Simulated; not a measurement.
Reactions of Cl2H7NSi3 (`[SiH3]N([SiH2]Cl)[SiH2]Cl`).

Computed with an electronic-structure code on PBE0-D4/def2-TZVP structures; ΔE is electronic, products minus reactants. CCSD(T)/CBS is the MP2 limit (def2-TZVPP, def2-QZVPP) plus CCSD(T) − MP2 in def2-TZVPP, frozen cores. This one scheme is used for every species. DFT in def2-TZVPP. For Br, Ga outer-core shells are correlated without core-valence functions, which leaves a few kJ/mol of doubt a bond. Scalar relativity is left out up to krypton. One conformer a species, not always the lowest. Close contacts that the SMILES don't draw, and that count in the energies: Br···B 2.47 Å in `CBCBr`; Br···B 2.29 Å in `[SiH3]BCBr`.

```json
{"reaction": "`[SiH3]N([SiH2]Cl)[SiH2]Cl` + `O[SiH](O)F` → `O[SiH](F)O[SiH2]Cl` + `[SiH3]N[SiH2]Cl`", "PBE-D4 (kcal/mol)": "-12.9", "ωB97X-V (kcal/mol)": "-14.6", "CCSD/CBS(def2) (kcal/mol)": "-15.0", "r2SCAN-D4 (kcal/mol)": "-14.5", "CCSD(T)/CBS(def2) (kcal/mol)": "-14.0"}
{"reaction": "`[SiH3]N([SiH2]Cl)[SiH2]Cl` + `N[SiH2]N` → `N[SiH2]N[SiH2]Cl` + `[SiH3]N[SiH2]Cl`", "PBE-D4 (kcal/mol)": "-3.3", "ωB97X-V (kcal/mol)": "-3.4", "CCSD/CBS(def2) (kcal/mol)": "-3.3", "r2SCAN-D4 (kcal/mol)": "-3.3", "CCSD(T)/CBS(def2) (kcal/mol)": "-2.8"}
{"reaction": "`[SiH3]N([SiH2]Cl)[SiH2]Cl` + `CCOC=O` → `O=COC[SiH2]Cl` + `CN([SiH3])[SiH2]Cl`", "PBE-D4 (kcal/mol)": "27.4", "ωB97X-V (kcal/mol)": "29.6", "CCSD/CBS(def2) (kcal/mol)": "31.1", "r2SCAN-D4 (kcal/mol)": "30.1", "CCSD(T)/CBS(def2) (kcal/mol)": "31.0"}
{"reaction": "`[SiH3]N([SiH2]Cl)[SiH2]Cl` + `[CH3][GaH][NH2]` → `[NH2][GaH][SiH3]` + `CN([SiH2]Cl)[SiH2]Cl`", "PBE-D4 (kcal/mol)": "18.4", "ωB97X-V (kcal/mol)": "22.3", "CCSD/CBS(def2) (kcal/mol)": "24.5", "r2SCAN-D4 (kcal/mol)": "22.3", "CCSD(T)/CBS(def2) (kcal/mol)": "24.4"}
{"reaction": "`[SiH3]N([SiH2]Cl)[SiH2]Cl` + `CBCBr` → `[SiH3]BCBr` + `CN([SiH2]Cl)[SiH2]Cl`", "PBE-D4 (kcal/mol)": "29.5", "ωB97X-V (kcal/mol)": "33.4", "CCSD/CBS(def2) (kcal/mol)": "35.2", "r2SCAN-D4 (kcal/mol)": "33.9", "CCSD(T)/CBS(def2) (kcal/mol)": "34.5"}
{"reaction": "`[SiH3]N([SiH2]Cl)[SiH2]Cl` + `CN[SiH2]F` → `CN([SiH2]F)[SiH2]Cl` + `[SiH3]N[SiH2]Cl`", "PBE-D4 (kcal/mol)": "-1.1", "ωB97X-V (kcal/mol)": "-1.1", "CCSD/CBS(def2) (kcal/mol)": "-1.2", "r2SCAN-D4 (kcal/mol)": "-1.2", "CCSD(T)/CBS(def2) (kcal/mol)": "-1.0"}
{"reaction": "`[SiH3]N([SiH2]Cl)[SiH2]Cl` + `C=CN[SiH3]` → `C=CN([SiH3])[SiH2]Cl` + `[SiH3]N[SiH2]Cl`", "PBE-D4 (kcal/mol)": "1.9", "ωB97X-V (kcal/mol)": "1.8", "CCSD/CBS(def2) (kcal/mol)": "1.6", "r2SCAN-D4 (kcal/mol)": "2.2", "CCSD(T)/CBS(def2) (kcal/mol)": "1.5"}
{"reaction": "`[SiH3]N([SiH2]Cl)[SiH2]Cl` + `CS[SiH](Cl)Cl` → `Cl[SiH2]S[SiH](Cl)Cl` + `CN([SiH3])[SiH2]Cl`", "PBE-D4 (kcal/mol)": "4.6", "ωB97X-V (kcal/mol)": "6.6", "CCSD/CBS(def2) (kcal/mol)": "7.4", "r2SCAN-D4 (kcal/mol)": "6.6", "CCSD(T)/CBS(def2) (kcal/mol)": "7.4"}
{"reaction": "`[SiH3]N([SiH2]Cl)[SiH2]Cl` + `CS[SiH2]O` → `O[SiH2]S[SiH2]Cl` + `CN([SiH3])[SiH2]Cl`", "PBE-D4 (kcal/mol)": "2.4", "ωB97X-V (kcal/mol)": "4.0", "CCSD/CBS(def2) (kcal/mol)": "5.0", "r2SCAN-D4 (kcal/mol)": "3.8", "CCSD(T)/CBS(def2) (kcal/mol)": "4.9"}
```

Largest T1 diagnostic: 0.015, for `[NH2][GaH][SiH3]`.

Wall-clock times of runs on species here (7 to 14 atoms): PBE-D4/def2-TZVPP single point (22 runs), 1.1 to 10 s each on 2 to 4 threads, plus one NVIDIA H100 GPU for 5 of the runs; r2SCAN-D4/def2-TZVPP single point (22 runs), 1.8 to 12 s each on 2 to 4 threads, plus one NVIDIA H100 GPU for 5 of the runs; wB97X-V/def2-TZVPP single point (22 runs), 2.8 to 22 s each on 2 to 4 threads, plus one NVIDIA H100 GPU for 5 of the runs; MP2/def2-QZVPP single point (19 runs), 4.7 to 32 s each on 2 to 4 threads, plus one NVIDIA H100 GPU for 7 of the runs; CCSD(T)/def2-TZVPP single point (22 runs), 2.9 s to 5.5 min each on 2 to 4 threads, plus one NVIDIA H100 GPU for 11 of the runs; PBE0-D4/def2-TZVP vibrational analysis (13 runs), 53 s to 8.4 min each on 2 to 4 threads, plus one NVIDIA H100 GPU for one of the runs. They ran on various AMD EPYC and Arm Neoverse processors (where recorded). Some hosts and some GPUs were shared, and the program was a development build.
